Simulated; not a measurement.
The tennessine ion Ts9+, configuration [Rn] 5f13 6d9 (not the ground configuration). Method: scalar-relativistic Kohn-Sham, PBEsol, spin-polarised, spherical densities, finite nucleus; open shells are filled with parallel spins first (spin-orbit coupling, left out, can overturn this in heavy ions); Fermi nuclear charge, rms radius 6.13 fm (estimated from 0.836 A^(1/3) + 0.57 fm); computed with a radial shooting solver on a logarithmic mesh with Libxc functionals.

Radial electron density D(r) = 4 pi r^2 rho(r):

r (bohr)   D(r) (e/bohr)   spin D(r)
0.0005739          54.21  -0.0000734
0.0007654          71.30  -0.0000946
0.001021           91.84   -0.000119
0.001373           116.1   -0.000144
0.001831           141.3   -0.000166
0.002442           165.2   -0.000181
0.003256           183.7   -0.000184
0.004343           191.8   -0.000177
0.005793           186.4   -0.000170
0.007726           170.4   -0.000181
0.01031            156.4   -0.000160
0.01385            164.0    0.000324
0.01848            200.9     0.00282
0.02465            242.1      0.0114
0.03287            243.2      0.0334
0.04384            206.4      0.0757
0.05848            203.9       0.136
0.07799            245.7       0.217
0.104              225.4       0.397
0.1399             172.9       0.747
0.1865             194.9       0.777
0.2488             160.6       0.125
0.3318             88.64       0.356
0.4426             86.20        1.91
0.5903             66.29        2.09
0.7873             37.94        1.45
1.05               24.92        1.43
1.412              11.04       0.890
1.883              2.329       0.219
2.511             0.1814      0.0171
3.35            0.003641    0.000314

D(r) has 5 maxima, at r = 0.00448, 0.0287, 0.0852, 0.199, 0.450 bohr, and minima at 0.0112, 0.0515, 0.144, 0.371 bohr, inside which lie 1.76, 10.42, 30.26, 62.69 electrons.

Run time: the calculation behind this needed 0.46 s on one thread (processor not recorded).
